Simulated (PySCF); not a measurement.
Simulated characterisation data

[PySCF 2.14: coordinates at the GFN2-xTB level; σ from GIAO-PBE0/pcSseg-1; gas phase; one computed conformer; non-relativistic Hamiltonian; equivalent nuclei averaged]

δ = σ(ref) − σ, references computed at the same level: TMS for 1H and 13C. Where no couplings were computed, multiplicities follow the n + 1 count of equivalent neighbours, and m marks all less simple cases (inequivalent or close neighbours, rings, F or P nearby). Shifts are as computed. Against solution values, carbons near 30 ppm lie about +3 ppm off and those near 130 ppm about +5 ppm. Of 1211 compounds with measured shifts, 218 miss one by over three times the rms of a fit or turn the order of signals round; such compounds aren't used in these exercises.

Compound 1 (C₄H₁₁NOSi₂). 1H NMR (500 MHz, computed): δ 5.95 (s, 1H), 4.79 (s, 6H), 4.61 (m, 2H), 3.15 (m, 2H). 13C{1H} NMR (computed): δ 135.2 (CH), 130.7 (C), 70.2 (CH2), 37.3 (CH2). Structure: SMILES N([SiH3])([SiH3])C1=COCC1.

Compound 2 (C₄H₆O₄). 1H NMR (500 MHz, computed): δ 4.02 (s, 6H). 13C{1H} NMR (computed): δ 164.3, 55.1. Structure: SMILES COC(=O)C(=O)OC.

Of two timed runs behind this (PBE0/pcSseg-1 NMR shielding; inputs of 14 to 19 atoms), the shorter took 53 s of wall time and the longer 59 s, on one thread of Arm Neoverse N1 (where recorded). Some hosts were shared with other jobs, which can slow a run.
